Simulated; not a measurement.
Results at the PBE0-D4/def2-TZVP geometry: HOMO–LUMO gap (ωB97M-V/def2-TZVPP) 10.13 eV; LUMO energy (PBE0/def2-TZVPP) -0.52 eV; size of the dipole moment (PBE/def2-TZVPP) 0.31 D.

Each molecule was computed in one conformer, which needn't be the lowest.

Question: Which molecule gave them?
A. `CCC(C)N`
B. `C=C(S)[SeH]`
C. `[BH2][SbH][TeH]`
D. `O[SiH2]NC1=CB1`

Answer: B. The others give `[BH2][SbH][TeH]`: 7.77, -2.58, 0.65; `O[SiH2]NC1=CB1`: 11.29, -0.05, 1.15; `CCC(C)N`: 11.67, 1.04, 1.18.

Wall times of runs on species here: PBE0-D4/def2-TZVP vibrational analysis (3 runs), 96 s to 4 min each. They ran on 2 to 4 threads of various AMD EPYC, Arm Neoverse and Intel Xeon processors. Shared hosts; development build.
